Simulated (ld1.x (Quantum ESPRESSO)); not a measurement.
## Building the ultrasoft potential for tungsten (W) (PBEsol, scalar-relativistic).

```json
{
 "Element": "tungsten (W)",
 "Generator": "ld1.x (Quantum ESPRESSO) 7.5",
 "Type": "ultrasoft",
 "Functional": "PBEsol",
 "Relativity": "scalar-relativistic",
 "Frozen core": "[Kr] 4d10",
 "Valence charge": "28",
 "Reference configuration": "4f14 5s2 5p6 5d4 6s1.5 6p0.5",
 "Partial waves": "5s (bound): rcut 1.35, rcutus 1.70 bohr; 6s (bound): rcut 1.35, rcutus 1.70 bohr; 5p (bound): rcut 2.05, rcutus 2.50 bohr; 6p (bound): rcut 2.05, rcutus 2.50 bohr; 5d (bound): rcut 1.95, rcutus 2.45 bohr; 5d channel at 3.05 Ry: rcut 1.95, rcutus 2.45 bohr; 4f (bound): rcut 0.55, rcutus 0.65 bohr; 4f channel at -2.15 Ry: rcut 0.55, rcutus 0.65 bohr",
 "Local potential": "all-electron potential smoothed inside 1.15 bohr (lloc = -1)",
 "Core correction": "Bessel-smoothed model core inside 0.35 bohr",
 "Augmentation charge": "built from norm-conserving waves at rcut, not smoothed further"
}
```

All-electron outer shells of the reference configuration (PBEsol, scalar-relativistic, ld1.x):

| shell | level (eV) | outermost node (bohr) | outermost maximum (bohr) |
| --- | --- | --- | --- |
| 4p | -424.12 | 0.24 | 0.44 |
| 4d | -239.09 | 0.22 | 0.45 |
| 5s | -79.94 | 0.53 | 0.96 |
| 5p | -44.05 | 0.57 | 1.09 |
| 4f | -34.06 | – | 0.43 |
| 6s | -6.30 | 1.28 | 2.64 |
| 5d | -5.25 | 0.63 | 1.49 |
| 6p | -1.75 | 1.53 | 3.65 |

Is a potential produced?

No. ld1.x (Quantum ESPRESSO) 7.5 stopped with "chargeps: negative rho": the pseudo-density turned negative during the self-consistent test, most likely because a state had been found with a wrong node count and its wave set to zero before. Before that it printed "Warning: n=2, l=1 expected 0 nodes, found 2".

Timing: the calculation behind this lasted 0.89 s of wall time on one thread (processor not recorded).
